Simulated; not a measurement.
`C[SiH2]O[SiH2]Cl` + `FC1=C(F)[SiH2]1` → `C[SiH2]O[SiH2]F` + `FC1=C(Cl)[SiH2]1`  (redistribution)

Computed with an electronic-structure code on PBE0-D4/def2-TZVP structures; ΔE is electronic, products minus reactants. CCSD(T)/CBS adds triple-zeta CCSD(T) − MP2 to the extrapolated MP2 energy (def2 sets, frozen cores). Functionals use def2-TZVPP. One conformer a species, not always the lowest.

`C[SiH2]O[SiH2]Cl`:

Cartesian coordinates in Å:
```
C 1.678 -0.692 0.638
Si 0.772 0.877 0.233
O -0.858 0.621 0.236
Si -2.104 0.021 -0.599
Cl -1.613 -1.813 -1.393
H 1.472 -1.462 -0.109
H 2.756 -0.512 0.656
H 1.380 -1.073 1.617
H 1.174 1.385 -1.107
H 1.036 1.928 1.248
H -3.244 -0.179 0.317
H -2.449 0.899 -1.738
```

`FC1=C(F)[SiH2]1`:

```xyz
7

F    -0.308    2.270    0.062
C    -0.089    0.971    0.060
C     0.754    0.111    0.611
F     1.786    0.132    1.430
Si   -0.452   -0.734   -0.456
H    -1.596   -1.502    0.096
H    -0.095   -1.247   -1.803
```

`C[SiH2]O[SiH2]F`:

```xyz
12

C     1.277   -0.437    1.387
Si    1.055    0.474   -0.215
O    -0.545    0.731   -0.511
Si   -1.943    0.092   -1.002
F    -2.295   -1.178   -0.099
H     0.859    0.132    2.221
H     0.778   -1.409    1.353
H     2.338   -0.605    1.587
H     1.631   -0.305   -1.345
H     1.704    1.809   -0.168
H    -3.018    1.087   -0.812
H    -1.841   -0.390   -2.397
```

`FC1=C(Cl)[SiH2]1`:

Cartesian coordinates in Å:
```
F -1.707 -0.370 1.474
C -0.725 -0.153 0.626
C -0.099 0.907 0.135
Cl -0.162 2.594 0.282
Si 0.569 -0.656 -0.533
H 1.865 -1.211 -0.074
H 0.258 -1.112 -1.910
```

| level | ΔE (kJ/mol) |
| --- | --- |
| LDA (SPW92) | -70.6 |
| revPBE-D4 | -71.1 |
| r2SCAN | -77.7 |
| SCS-MP2/def2-QZVPP | -91.6 |

(1) What does CCSD(T)/CBS give? (An estimate is asked.)

(2) What do rigid-rotor, harmonic-oscillator terms from PBE0-D4/def2-TZVP frequencies (298.15 K, 1 bar) make of the CCSD(T)/CBS value? (Estimate.)

Largest T1 diagnostic among the species: 0.014.

## Answers

(1) Computed: -85.3 kJ/mol. The listed levels differ from it by 14.7, 14.2, 7.6, -6.3 kJ/mol.

(2) Computed: ΔZPE = -0.6 kJ/mol, ΔH = -85.7 kJ/mol, ΔS = 9 J/(mol·K), ΔG = -88.5 kJ/mol. Modes under 50 cm⁻¹ make the entropy rough.

Leaving LDA and LC-ωPBE aside and taking each functional with its dispersion term where it has one, the values, not all of them listed here, spread over 14.1 kJ/mol, from B2PLYP to PBE-D4. At CCSD(T), def2-SVP lies +19.0 kJ/mol from the extrapolated value and def2-TZVPP +1.2 kJ/mol. In def2-TZVPP, CCSD(T) changes the Hartree–Fock value by −4.0 kJ/mol (the triples alone add −0.2 kJ/mol) and MP2 by −12.1 kJ/mol.

CCSD(T)/CBS has its own doubt, a few kJ/mol and more with outer-core shells, so smaller differences from it don't rank the levels.

Wall times of runs on species here (7 to 12 atoms): revPBE-D4/def2-TZVPP single point (4 runs), 2 to 4.3 s each; PBE-D4/def2-TZVPP single point (4 runs), 2.5 to 5.5 s each; PBE0-D4/def2-TZVPP single point (4 runs), 3.2 to 7.5 s each; MP2/def2-QZVPP single point (4 runs), 17 to 46 s each; PBE0-D4/def2-TZVP relaxation (4 runs), 25 s to 4 min each; CCSD(T)/def2-TZVPP single point (4 runs), 32 s to 6.5 min each. They ran on 2 to 4 threads of various Arm Neoverse processors. The hosts were shared with other jobs. The program was a development build.
